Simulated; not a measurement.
Values are calculated unless marked as measured or tabulated.
Cn XVI, configuration [Hg] 5f14 6p(1/2: 2, 3/2: 1) (not the ground configuration). Code: a radial shooting solver on a logarithmic mesh with Libxc functionals. Model: Dirac Kohn-Sham, BLYP, spin-unpolarised, spherical densities, finite nucleus; Fermi nuclear charge, rms radius 6.07 fm (estimated from 0.836 A^(1/3) + 0.57 fm).

Normalised radial functions P(r) = r R(r) (large component), r in bohr:

```
   r/bohr * 5f5/2 (the largest magnitude, 1.36, reaches the edge; | marks zero)
 0.001208                             *
 0.001395                             *
 0.001598                             *
 0.001845                             *
 0.002131                             *
 0.002442                             *
  0.00282                             *
 0.003256                             *
 0.003731                             *
 0.004309                             *
 0.004976                             *
 0.005747                             *
 0.006584                             *
 0.007604                             *
 0.008781                             *
  0.01006                             *
  0.01162                             *
  0.01342                             *
  0.01537                             *
  0.01775                             *
   0.0205                             *
  0.02368                             *
  0.02713                             *
  0.03133                             |*
  0.03618                             |*
  0.04146                             |*
  0.04788                             | *
  0.05529                             |  *
  0.06335                             |   *
  0.07316                             |     *
  0.08449                             |      *
  0.09758                             |         *
   0.1118                             |           *
   0.1291                             |             *
   0.1491                             |              *
   0.1708                             |               *
   0.1973                             |             *
   0.2278                             |          *
    0.261                             |     *
   0.3015                            *|
   0.3482                     *       |
   0.4021             *               |
   0.4606       *                     |
    0.532   *                         |
   0.6144  *                          |
   0.7039    *                        |
   0.8129       *                     |
   0.9388            *                |
    1.076                 *           |
    1.242                     *       |
    1.435                         *   |
    1.657                           * |
    1.898                            *|
    2.192                             *
    2.532                             *
      2.9                             *
     3.35                             *
```

5f5/2: eigenvalue -333.38 eV, 1 radial node at r = 0.298 bohr, <r> = 0.679 bohr, 90 % of the charge inside 1.01 bohr.

The run behind this took 0.26 s on one thread (processor not recorded).
